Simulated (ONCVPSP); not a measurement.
# Mn: ONCV pseudisation with LDA (Perdew-Wang 92), fully relativistic reference atom.

Mn (Z = 25), optimised norm-conserving Vanderbilt (ONCV), made with ONCVPSP 4.0.1 (LDA (Perdew-Wang 92), fully relativistic). Core [Ne], reference 3s2 3p6 3d5 4s1.5 (charge +0.5). Waves: 3s+4s: rc 0.40 bohr, ncon 4, nbas 7, qcut 23.4 1/bohr, 2 projectors; 3p: rc 1.10 bohr, ncon 3, nbas 8, qcut 12.2 1/bohr, 3 projectors, debl 1.7 Ha; 3d: rc 1.75 bohr, ncon 5, nbas 9, qcut 10.1 1/bohr, 2 projectors, debl 0.3 Ha. Local part: polynomial inside 0.40 bohr (lpopt 5, dvloc0 0 Ha). Core correction: Teter function, fcfact 5.25, rcfact 1.55.

Open shells are filled in proportion to 2j + 1.

All-electron outer shells of the reference configuration (LDA (PZ), scalar-relativistic, ld1.x):

```
shell  level (eV)  outermost node (bohr)  outermost maximum (bohr)
   2p     -633.69                      –                      0.19
   3s      -89.37                   0.34                      0.74
   3p      -58.45                   0.31                      0.75
   3d      -10.93                      –                      0.75
   4s       -8.62                   1.05                      2.41
```

Task: Does this generation succeed?

Result: No. ONCVPSP 4.0.1 stopped with "ERROR pspot: first pseudo wave function has node, program will stop": the optimised pseudo-wave of the first projector has a node, so the radial equation cannot be inverted for a potential. It happened in the s channel.

Time and hardware: the ONCVPSP run behind this lasted 0.22 s of wall time on one thread (processor not recorded).
